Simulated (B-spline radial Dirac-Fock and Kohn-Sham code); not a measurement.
**X-ray form factors of meitnerium in several charge states**

Method: relativistic Hartree-Fock (Dirac-Fock) wave functions, averaged over the configuration. Computed with an atomic code on a B-spline grid.

Configurations: Mt¹⁰²⁺ [He] 2s2 2p3; Mt¹⁰³⁺ [He] 2s2 2p2; Mt¹⁰⁸⁺ 1s1. The first column is f₀ of Mt¹⁰²⁺, the others are differences from it.

```tsv
s (Å⁻¹)	Mt¹⁰²⁺	Δ Mt¹⁰³⁺	Δ Mt¹⁰⁸⁺
0	7.000	-1.000	-6.000
0.05	7.000	-1.000	-6.000
0.1	6.999	-1.000	-5.999
0.15	6.998	-1.000	-5.998
0.2	6.997	-0.999	-5.997
0.25	6.995	-0.999	-5.995
0.3	6.993	-0.999	-5.993
0.35	6.990	-0.998	-5.990
0.4	6.987	-0.997	-5.988
0.45	6.984	-0.997	-5.984
0.5	6.980	-0.996	-5.981
0.6	6.972	-0.994	-5.972
0.7	6.961	-0.992	-5.962
0.8	6.950	-0.990	-5.950
0.9	6.936	-0.987	-5.937
1	6.922	-0.984	-5.923
1.1	6.905	-0.981	-5.907
1.2	6.888	-0.978	-5.889
1.4	6.848	-0.970	-5.850
1.6	6.802	-0.961	-5.805
```
